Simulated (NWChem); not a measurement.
Molecule: C4H6O; SMILES C1=C(C)OC1

```xyz
11

C      0.0516     1.8815     0.0149
C     -0.1067     0.4145     0.0024
C     -1.0446    -0.5289    -0.2020
C      0.0428    -1.5285     0.0703
O      0.9583    -0.4182     0.2666
H      0.3993     2.2234     1.0028
H      0.8055     2.1942    -0.7252
H     -0.9017     2.3734    -0.2175
H     -2.1015    -0.5605    -0.4498
H     -0.0369    -2.1310     0.9898
H      0.3763    -2.1607    -0.7687
```
Atoms are numbered in this order, from 1.

Level: PBE0/def2-SVP (NWChem), optimised geometry, unscaled harmonic frequencies. 

Problem. List the harmonic frequencies with IR intensities, and the thermochemistry.

Solution. 
| frequency (cm⁻¹) | IR intensity (km/mol) |
|---|---|
| 154 | 1.3 |
| 245 | 16.0 |
| 345 | 4.5 |
| 567 | 4.8 |
| 684 | 36.6 |
| 708 | 1.4 |
| 939 | 38.5 |
| 952 | 0.4 |
| 991 | 34.8 |
| 996 | 5.5 |
| 1046 | 3.6 |
| 1083 | 14.9 |
| 1121 | 0.3 |
| 1191 | 29.2 |
| 1237 | 15.4 |
| 1341 | 31.0 |
| 1399 | 37.5 |
| 1435 | 10.3 |
| 1450 | 5.9 |
| 1473 | 5.4 |
| 1748 | 50.2 |
| 3060 | 9.2 |
| 3077 | 37.0 |
| 3143 | 5.9 |
| 3146 | 13.8 |
| 3187 | 3.6 |
| 3309 | 0.9 |

- zero-point energy = 57.2 kcal/mol
- thermal correction to the enthalpy at 298.15 K (with zero-point energy) = 61.0 kcal/mol
- heat capacity Cv = 17.4 cal/(mol K)
- entropy at 298.15 K and 1 atm (symmetry number 1) = 70.9 cal/(mol K)
- dipole moment = 1.03 D

Rigid rotor and harmonic oscillator.
